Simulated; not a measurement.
All-electron atom: Sc3+ in [Ne] 3s2 3p4 4s2 (not the ground configuration). Method: scalar-relativistic Kohn-Sham, r2SCAN, spin-polarised, spherical densities, finite nucleus; open shells are filled with parallel spins first; meta-GGA in the generalised Kohn-Sham scheme; Fermi nuclear charge, rms radius 3.5459 fm; computed with a radial shooting solver on a logarithmic mesh with Libxc functionals.

Local quantities along the radius. ELF = 1/(1 + alpha^2) is the electron localisation function; alpha = (tau - tau_W)/tau_unif compares the Pauli kinetic energy density with that of the uniform gas (summed over spins). tau is taken from the large components.

```
   r/bohr * ELF (the largest magnitude, 1, reaches the edge; | marks zero)
 0.005886 |                                                      *
 0.007604 |                                                      *
 0.009822 |                                                      *
  0.01269 |                                                      *
  0.01652 |                                                      *
  0.02134 |                                                      *
  0.02757 |                                                      *
  0.03561 |                                                      *
  0.04637 |                                                     *
   0.0599 |                                                 *
  0.07737 |                                   *
  0.09995 |                 *
   0.1291 |              *
   0.1681 |                           *
   0.2172 |                                         *
   0.2805 |                                              *
   0.3624 |                                          *
   0.4718 |               *
   0.6095 |      *
   0.7873 |                                  *
    1.017 |                                              *
    1.314 |                               *
    1.711 |     *
     2.21 |                  *
    2.854 |                                                   *
    3.687 |                                                      *
    4.801 |                                                      *
    6.202 |                                                      *
```

On this mesh the ELF has minima near r = 0.11, 0.54, 1.7 bohr, which separate the shells, and maxima near 0.28 (0.86), 1.0 (0.85).

The run behind this took 0.12 s of wall time on one thread of Arm Neoverse V2. The host was shared with other jobs, which can slow a run.
